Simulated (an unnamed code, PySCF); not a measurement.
Noncovalent pair: CHN (SMILES C#N) (first 3 atoms) with GeH4 (SMILES [GeH4]); geometry from B3LYP-D3(BJ)/def2-TZVP, rigid monomers moved along the line of their centres of mass till H3···H8 is 2.03 Å.
(charge 0, multiplicity 1):
```xyz
8

C     -0.156    -0.041     0.519
N     -0.310     0.432    -0.514
H     -0.012    -0.478     1.483
Ge     0.102     0.014     4.502
H     -0.549     1.248     3.863
H     -0.813    -0.564     5.588
H      1.467     0.385     5.093
H      0.309    -1.053     3.408
```

Counterpoise-corrected where a basis set is named; no monomer relaxation.

Correlated levels freeze the cores. Filled d and f shells under p-block atoms count as core. CBS: X⁻³ extrapolation of the correlation energy, Hartree–Fock from the larger set.

Programs: unnamed code; PySCF for the dispersion terms.

PBE/def2-TZVPPD gives -0.26 kcal/mol for the interaction energy.

Q: Where do these levels fall relative to PBE: PBE-D3(BJ)/def2-TZVPPD, r2SCAN/def2-TZVPPD, B3LYP/def2-TZVPPD, wB97M-V/def2-TZVPPD, MP2/CBS(aug-cc-pVDZ, aug-cc-pVTZ), MP2/CBS(aug-cc-pVDZ, aug-cc-pVTZ) + ΔCCSD(T)/aug-cc-pVDZ.

A: PBE-D3(BJ)/def2-TZVPPD -0.73; r2SCAN/def2-TZVPPD 0.24; B3LYP/def2-TZVPPD 0.60; wB97M-V/def2-TZVPPD -0.14; MP2/CBS(aug-cc-pVDZ, aug-cc-pVTZ) -0.26; MP2/CBS(aug-cc-pVDZ, aug-cc-pVTZ) + ΔCCSD(T)/aug-cc-pVDZ -0.23 kcal/mol. 2 of 6 lie above PBE; the widest gap is to PBE-D3(BJ)/def2-TZVPPD.
